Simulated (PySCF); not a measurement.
Several species in one continuum solvent.

Level: PBE0/pcSseg-1 in PySCF, non-relativistic, each on one gas-phase PBE0-D3(BJ)/def2-SVP geometry that isn't relaxed in the solvent. The solvent is an IEF-PCM continuum (Bondi radii, 1.10 Å for H, scaled by 1.2). The model holds no explicit solvent molecules, cavitation or dispersion.

Task: Order them by E(solvent) − E(gas) in chloroform (ε = 4.711), most negative first (kJ/mol).
A. `[CH2:1]=[C:2]([Cl:3])/[CH:4]=[CH:5]\[CH3:6]` with C1–C2–C4–C5 -179°
B. `[F:1][c:2]1[cH:3][cH:4][cH:5][c:6](/[CH:7]=[N:8]\[SiH3:9])[cH:10]1` with C5–C6–C7–N8 -167°
C. `[CH3:1][CH2:2][CH2:3][CH2:4][CH2:5][O:6][CH:7]=[O:8]` with C1–C2–C3–C4 -179°, C2–C3–C4–C5 180°, C3–C4–C5–O6 -176°, C4–C5–O6–C7 -85°, C5–O6–C7–O8 -1° (pentyl formate)
D. `[CH2:1]=[C:2]([F:3])[CH:4]([F:5])[F:6]` with C1–C2–C4–F5 54°
E. `[CH2:1]1[O:2][CH2:3][O:4][CH2:5][O:6]1` with O6–C1–O2–C3 -57°, C1–O2–C3–O4 57°, O2–C3–O4–C5 -57°, C3–O4–C5–O6 57° (1,3,5-trioxane)
F. `[F:1]/[CH:2]=[CH:3]/[CH:4]([F:5])[F:6]` with C2–C3–C4–F5 -122°

Result: E (-17.6), C (-15.1), B (-13.6), F (-11.6), D (-10.5), A (-8.1).

| SMILES | charge | ΔE (kJ/mol) | polarisation term (kJ/mol) | HOMO shift (eV) | dipole gas (D) | dipole solvent (D) | atoms |
| --- | --- | --- | --- | --- | --- | --- | --- |
| C1OCOCO1 | 0 | -17.6 | -19.2 | +0.07 | 1.95 | 2.37 | 12 |
| CCCCCOC=O | 0 | -15.1 | -16.4 | -0.12 | 1.95 | 2.28 | 20 |
| Fc1cccc(/C=N\[SiH3])c1 | 0 | -13.6 | -15.1 | -0.03 | 2.61 | 3.28 | 18 |
| F/C=C/C(F)F | 0 | -11.6 | -12.5 | +0.17 | 1.42 | 1.63 | 9 |
| C=C(F)C(F)F | 0 | -10.5 | -11.2 | +0.13 | 0.76 | 0.86 | 9 |
| C=C(Cl)/C=C\C | 0 | -8.1 | -8.8 | +0.02 | 1.30 | 1.60 | 13 |

Over the 6 neutral species the correlation coefficient of ΔE with the squared gas-phase dipole is -0.58. The polarisation term is half the interaction of the solute with the induced surface charges.

Timing: 12 timed runs behind this (PBE0/pcSseg-1 NMR shielding; inputs of 9 to 20 atoms) needed 7.7 s to 2 min of wall time each (median 16 s), on one thread of AMD EPYC or Arm Neoverse V1 (where recorded). Some hosts were shared with other jobs, which can slow a run.
